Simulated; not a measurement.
Values are calculated unless marked as measured or tabulated.
Species: Mg. Configuration: [Ne] 3s2.

Code: a radial shooting solver on a logarithmic mesh with Libxc functionals. Model: non-relativistic Kohn-Sham, TPSS, spin-polarised, spherical densities, point nucleus; meta-GGA in the generalised Kohn-Sham scheme.

Energy parts (hartree):
total: -200.09278
kinetic: 199.72946
electron-nucleus: -479.17330
Hartree: 95.80451
exchange-correlation: -16.45345

Orbitals (lengths in bohr, moments of r in powers of bohr; r(max) is where P^2 peaks):
orbital  occ.  eigenvalue (hartree)   <1/r>   r(max)     <r>     <r^4>
1s          2             -46.42018   11.59  0.08541  0.1308  0.001376
2s          2              -2.97140   2.096   0.5460  0.6967    0.6511
2p          6              -1.73155   1.954   0.4776  0.6885    0.8823
3s          2              -0.17478  0.4138    2.601   3.177     243.6
3p          0              -0.04854  0.2882    3.494   4.569      1268

The highest occupied level is 3s at -4.756 eV. The electron density at the nucleus is 1095 e/bohr^3. The density falls to 0.001 e/bohr^3 at r = 4.54 bohr.

Run time: the calculation behind this took 0.14 s (wall time) on one thread (processor not recorded).
